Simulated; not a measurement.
Consider the formal exchange of groups at a B–In bond: `C[BH][InH2]` + `CC=O` → `CBC(C)=O` + `[InH3]`.

Program: an electronic-structure code. Geometries: PBE0-D4/def2-TZVP. ΔE: electronic, gas phase. CCSD(T)/CBS is the MP2 limit (def2-TZVPP, def2-QZVPP) plus CCSD(T) − MP2 in def2-TZVPP, frozen cores. This one scheme is used for every species. Functionals use def2-TZVPP. B3LYP here is the variant with VWN-RPA as its local correlation; programs differ in this. Elements past krypton have def2 core potentials. For In outer-core shells are correlated without core-valence functions, which leaves a few kJ/mol of doubt a bond. Each species was taken in one conformer, which may not be the lowest.

```tsv
level	ΔE (kJ/mol)	difference from CCSD(T)/CBS
PBE-D4	-19.3	-9.4
r2SCAN-D4	-21.1	-11.2
PBE0-D4	-15.4	-5.5
B3LYP-D4	-18.6	-8.7
ωB97X-V	-17.6	-7.7
ωB97M-V	-17.7	-7.8
B2PLYP	-15.3	-5.4
PBE	-17.3	-7.4
r2SCAN	-20.2	-10.3
PBE0	-13.6	-3.7
B3LYP	-15.7	-5.8
HF/def2-TZVPP	-13.2	-3.3
MP2/def2-TZVPP	-9.3	0.6
SCS-MP2/def2-TZVPP	-9.3	0.6
CCSD/def2-TZVPP	-8.8	1.1
CCSD(T)/def2-TZVPP	-11.2	-1.3
HF/def2-QZVPP	-13.0	-3.1
MP2/def2-QZVPP	-8.5	1.4
SCS-MP2/def2-QZVPP	-8.7	1.2
HF/CBS(def2)	-13.0	-3.1
MP2/CBS(def2)	-8.0	1.9
CCSD/CBS(def2)	-7.5	2.4
CCSD(T)/CBS	-9.9	0
```

Largest T1 diagnostic among the species: 0.017.

From PBE to PBE0 (25 % exact exchange), in def2-TZVPP and without D4, ΔE moves by +3.7 kJ/mol.

CCSD(T)/CBS has its own doubt, a few kJ/mol and more with outer-core shells, so smaller differences from it don't rank the levels.

Wall times of runs on species here (4 to 12 atoms): PBE-D4/def2-TZVPP single point (4 runs), 0.8 to 3.7 s each; B97M-V/def2-TZVPP single point (3 runs), 2.5 to 9 s each; MP2/def2-QZVPP single point (2 runs), 14 to 36 s each; PBE0-D4/def2-TZVP relaxation (4 runs), 6.5 to 77 s each. They ran on 2 to 4 threads of various Arm Neoverse processors (where recorded). Some hosts were shared, so the times are rough. The program was a development build.
